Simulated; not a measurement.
Reactions of C2H4FGa, SMILES `C=[CH][GaH][F]`.

Gas-phase electronic energies from the program, PBE0-D4/def2-TZVP geometries. CCSD(T)/CBS is the MP2 limit (def2-TZVPP, def2-QZVPP) plus CCSD(T) − MP2 in def2-TZVPP, frozen cores. This one scheme is used for every species. For Br, Ga outer-core shells are correlated without core-valence functions, which leaves a few kJ/mol of doubt a bond. Scalar relativity is left out up to krypton. Each species was taken in one conformer, which may not be the lowest. Close contacts that the SMILES don't draw, and that count in the energies: S···Ga 2.77 Å in `[F][GaH][CH2]S`.

**Question.** Order these by ΔE at CCSD(T)/CBS, lowest first. (Estimate.)
A. `C=[CH][GaH][F]` + `C=N` → `[F][GaH2]` + `C=CC=N`
B. `C=[CH][GaH][F]` + `[SiH3]CSCS` → `[F][GaH][CH2]S` + `C=CSC[SiH3]`
C. `C=[CH][GaH][F]` + HBr → `C=CBr` + `[F][GaH2]`
D. `C=[CH][GaH][F]` + H–F → `[F][GaH][F]` + `C=C`
E. `C=[CH][GaH][F]` + HBr → `[F][GaH][Br]` + `C=C`
F. `C=[CH][GaH][F]` + `BN` → `B[NH][GaH][F]` + `C=C`

**Answer.** E (-125.4 kJ/mol), D (-79.8 kJ/mol), F (-38.6 kJ/mol), B (-7.4 kJ/mol), A (+15.6 kJ/mol), C (+57.5 kJ/mol).

Largest T1 diagnostic: 0.015, for `[F][GaH][F]`.

Wall times of runs on species here (2 to 13 atoms): PBE0-D4/def2-TZVPP single point (15 runs), 0.15 to 3.9 s each; PBE0-D4/def2-TZVP vibrational analysis (14 runs), 1.2 s to 2.2 min each. They ran on 2 to 4 threads of various AMD EPYC, Arm Neoverse and Intel Xeon processors (where recorded). Some hosts were shared with other jobs. The program was a development build.
